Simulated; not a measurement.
All-electron atom: Pa LXXXVII in [He] 2s2 2p1 (the NIST ground configuration).

Method: non-relativistic Kohn-Sham, PBE, spin-polarised, spherical densities, point nucleus; open shells are filled with parallel spins first (spin-orbit coupling, left out, can overturn this in heavy ions); relativity is left out, which matters for an element this heavy; computed with a radial shooting solver on a logarithmic mesh with Libxc functionals.

Energy parts (hartree):
| part | energy |
|---|---|
| total | -11174.8752 |
| kinetic | 11174.7263 |
| electron-nucleus | -22559.3765 |
| Hartree | 295.0251 |
| exchange-correlation | -85.2501 |

Orbitals (lengths in bohr, moments of r in powers of bohr):
1s up: occ. 1; eigenvalue (hartree) -4005.443; <r> 0.01658
1s down: occ. 1; eigenvalue (hartree) -4004.483; <r> 0.01657
2s up: occ. 1; eigenvalue (hartree) -968.0626; <r> 0.06723
2s down: occ. 1; eigenvalue (hartree) -966.4101; <r> 0.06729
2p up: occ. 1; eigenvalue (hartree) -959.2698; <r> 0.05639
2p down: occ. 0; eigenvalue (hartree) -957.2244; <r> 0.05644
3s up: occ. 0; eigenvalue (hartree) -423.4822; <r> 0.1528
3s down: occ. 0; eigenvalue (hartree) -423.0235; <r> 0.1529
3p up: occ. 0; eigenvalue (hartree) -420.5156; <r> 0.1423
3p down: occ. 0; eigenvalue (hartree) -420.0014; <r> 0.1424

The highest occupied level is 2p up at -26103 eV. Virial ratio -V/T = 2.00001. The electron density at the nucleus is 5.329e+05 e/bohr^3. The spin density at the nucleus is -11.53 e/bohr^3 (1s -87.48, 2s 75.95). The density falls to 0.001 e/bohr^3 at r = 0.26 bohr. Summed over all electrons, <r^2> = 0.01512 bohr^2, which gives a Langevin (diamagnetic) susceptibility term of -0.012 x 10^-6 cm^3/mol. For comparison, the ionisation energy in NIST's Atomic Spectra Database is 30800 eV (theoretical). In exact Kohn-Sham theory the highest level is minus the ionisation energy, but local and semilocal functionals leave it too shallow, through self-interaction and a potential that decays too fast; potentials with the right tail come closer. Spin moment in Bohr magnetons: 1.

Run time: the run behind this took 0.06 s of wall time on one thread (processor not recorded).
